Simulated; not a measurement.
These are the eigenvalues of the occupied orbitals of an atom or ion with whole-number occupations (hartree). Method: Dirac Kohn-Sham, LDA (Slater exchange, Perdew-Wang correlation), spin-unpolarised, spherical densities, point nucleus; computed with a radial shooting solver on a logarithmic mesh with Libxc functionals.

1s1/2: -4253.875
2s1/2: -794.6101
2p1/2: -766.2315
2p3/2: -625.6355
3s1/2: -200.6887
3p1/2: -187.8016
3p3/2: -155.4107
3d3/2: -135.0038
3d5/2: -128.4315
4s1/2: -51.22410
4p1/2: -45.42728
4p3/2: -36.97242
4d3/2: -27.74007
4d5/2: -26.18581
4f5/2: -14.04323
4f7/2: -13.63822
5s1/2: -11.52099
5p1/2: -9.26738
5p3/2: -7.25152
5d3/2: -3.95492
5d5/2: -3.65508
6s1/2: -1.85973
6p1/2: -1.19486
6p3/2: -0.84868
5f5/2: -0.25292
5f7/2: -0.21920
7s1/2: -0.17497
6d3/2: -0.13293
6d5/2: -0.11066

Which element is it, and in what charge state? The configuration may be excited. Open shells, if any, are shared by 2j + 1.

Answer. Z = 92, uranium, charge 0: U in [Rn] 5f2 6d2 7s2. The list shows which subshells hold electrons but not how many an open one holds; the 1s level, -4253.9 hartree, gives Z - s = 92.2 by -(Z - s)^2/2, which with screening and relativity narrows Z to a few neighbours, and the depths of the outer levels then fix element, charge and occupations together.

Time and hardware: the calculation behind this needed 0.24 s (wall time) on one thread (processor not recorded).
